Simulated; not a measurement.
Values are calculated unless marked as measured or tabulated.
Hs XCVI, configuration [Ne] 3s2 3p1.

Level of theory: scalar-relativistic Kohn-Sham, r2SCAN, spin-unpolarised, spherical densities, finite nucleus; meta-GGA in the generalised Kohn-Sham scheme; Fermi nuclear charge, rms radius 5.97 fm (estimated from 0.836 A^(1/3) + 0.57 fm) (a radial shooting solver on a logarithmic mesh with Libxc functionals).

Energy parts (eV):
part                       energy
total                  -776340.07
kinetic                1086830.54
electron-nucleus      -1902534.30
Hartree                  46366.71
exchange-correlation     -7003.01

Orbitals (lengths in bohr, moments of r in powers of bohr; r(max) is where P^2 peaks; r(90%) holds 90 % of the orbital's charge):
[
 {"orbital": "1s", "occ.": "2", "eigenvalue (eV)": "-184783.8", "r(max)": "0.005799", "r(90%)": "0.0199", "<r^2>": "0.0001596", "<r>": "0.01050"},
 {"orbital": "2s", "occ.": "2", "eigenvalue (eV)": "-44930.11", "r(max)": "0.03664", "r(90%)": "0.0688", "<r^2>": "0.002287", "<r>": "0.04367"},
 {"orbital": "2p", "occ.": "6", "eigenvalue (eV)": "-36912.29", "r(max)": "0.03319", "r(90%)": "0.0705", "<r^2>": "0.002268", "<r>": "0.04296"},
 {"orbital": "3s", "occ.": "2", "eigenvalue (eV)": "-18004.58", "r(max)": "0.1020", "r(90%)": "0.158", "<r^2>": "0.01341", "<r>": "0.1081"},
 {"orbital": "3p", "occ.": "1", "eigenvalue (eV)": "-15715.78", "r(max)": "0.1073", "r(90%)": "0.169", "<r^2>": "0.01492", "<r>": "0.1134"},
 {"orbital": "3d", "occ.": "0", "eigenvalue (eV)": "-14509.63", "r(max)": "0.08670", "r(90%)": "0.155", "<r^2>": "0.01201", "<r>": "0.1021"},
 {"orbital": "4s", "occ.": "0", "eigenvalue (eV)": "-9445.285", "r(max)": "0.2060", "r(90%)": "0.290", "<r^2>": "0.04727", "<r>": "0.2045"}
]

The highest occupied level is 3p at -15715.8 eV. The density falls to 0.001 e/bohr^3 at r = 0.36 bohr. The electron density at the nucleus is 2.805e+07 e/bohr^3 (large components only).

The run behind this took 0.05 s on one thread (processor not recorded).
